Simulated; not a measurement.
Fr2+, 85 electrons, occupied as [Hg] 6p5. Calculated with a radial shooting solver on a logarithmic mesh with Libxc functionals: Dirac Kohn-Sham, PBE, spin-unpolarised, spherical densities, finite nucleus; open shells are shared between the two j in proportion to 2j + 1; Fermi nuclear charge, rms radius 5.6951 fm.

Unscreened Slater integrals over Kohn-Sham orbitals (hartree). Large and small components are both included.

integral,value
"F0(6p3/2,6p3/2)",0.40565
"F2(6p3/2,6p3/2)",0.22220
"F0(6p3/2,6p1/2)",0.42717
"G2(6p3/2,6p1/2)",0.22442
"F0(6p3/2,6s1/2)",0.44858
"G1(6p3/2,6s1/2)",0.26805
"F0(6p3/2,5d5/2)",0.49725
"F2(6p3/2,5d5/2)",0.15947
"G1(6p3/2,5d5/2)",0.050190
"G3(6p3/2,5d5/2)",0.046523
"F0(6p1/2,6p1/2)",0.45421
"F0(6p1/2,6s1/2)",0.48194
"G1(6p1/2,6s1/2)",0.32772
"F0(6p1/2,5d5/2)",0.54813
"G3(6p1/2,5d5/2)",0.070549
"F0(6s1/2,6s1/2)",0.51723
"F0(6s1/2,5d5/2)",0.60868
"G2(6s1/2,5d5/2)",0.11781
"F0(5d5/2,5d5/2)",0.85974
"F2(5d5/2,5d5/2)",0.45457
"F4(5d5/2,5d5/2)",0.30739

Cost: the calculation behind this needed 0.24 s on one thread (processor not recorded).
